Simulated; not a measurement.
Reactions of `FC1C[SiH]1[SiH3]`.

Program: an electronic-structure code. Geometries: PBE0-D4/def2-TZVP. ΔE: electronic, gas phase. CBS: MP2 limit from def2 TZ/QZ plus the TZ coupled-cluster correction, frozen cores. This one scheme is used for every species. DFT in def2-TZVPP. For Br outer-core shells are correlated without core-valence functions, which leaves a few kJ/mol of doubt a bond. Scalar relativity is left out up to krypton. One conformer a species, not always the lowest.

```json
{"reaction": "`F[C@H]1C[Si@H]1[SiH3]` + `OB(F)F` → `FB(F)O[SiH3]` + `FC1C[SiH2]1`", "CCSD(T)/CBS(def2) (eV)": "-0.76"}
{"reaction": "`F[C@H]1C[Si@H]1[SiH3]` + BH₃ → `B[Si@@H]1C[C@H]1F` + SiH₄", "CCSD(T)/CBS(def2) (eV)": "0.05"}
{"reaction": "`F[C@H]1C[Si@H]1[SiH3]` → `FC1C[SiH2]1` + `[SiH2]`", "CCSD(T)/CBS(def2) (eV)": "?"}
{"reaction": "`F[C@H]1C[Si@H]1[SiH3]` + HBr → `F[C@H]1C[Si@@H]1Br` + SiH₄", "CCSD(T)/CBS(def2) (eV)": "-0.82"}
{"reaction": "`F[C@H]1C[Si@H]1[SiH3]` + `C[NH][AlH][F]` → `C[N]([SiH3])[AlH][F]` + `FC1C[SiH2]1`", "CCSD(T)/CBS(def2) (eV)": "?"}
{"reaction": "`F[C@H]1C[Si@H]1[SiH3]` + H₂ → `FC1C[SiH2]1` + SiH₄", "CCSD(T)/CBS(def2) (eV)": "-0.07"}
{"reaction": "`F[C@H]1C[Si@H]1[SiH3]` → `FC1C[SiH2][SiH2]1`", "CCSD(T)/CBS(def2) (eV)": "-0.66"}
{"reaction": "`F[C@H]1C[Si@H]1[SiH3]` → `CC1(F)[SiH2][SiH2]1`", "CCSD(T)/CBS(def2) (eV)": "0.19"}
```

Question: Fill in the missing values. (Estimate.)

Answer: The calculation gave: `F[C@H]1C[Si@H]1[SiH3]` → `FC1C[SiH2]1` + `[SiH2]`: +2.58 eV; `F[C@H]1C[Si@H]1[SiH3]` + `C[NH][AlH][F]` → `C[N]([SiH3])[AlH][F]` + `FC1C[SiH2]1`: -0.38 eV.

Largest T1 diagnostic: 0.017, for `B[Si@@H]1C[C@H]1F`.

Wall-clock times of runs on species here (2 to 12 atoms): PBE0-D4/def2-TZVPP single point (15 runs), 0.05 to 3.7 s each; PBE0-D4/def2-TZVP vibrational analysis (10 runs), 0.15 s to 2.9 min each; PBE0-D4/def2-TZVP relaxation (15 runs), 0.15 to 98 s each; CCSD(T)/def2-TZVPP single point (15 runs), 0.1 s to 8.8 min each. They ran on 2 to 4 threads of various AMD EPYC, Arm Neoverse and Intel Xeon processors (where recorded). Some hosts were shared, and the program was a development build.
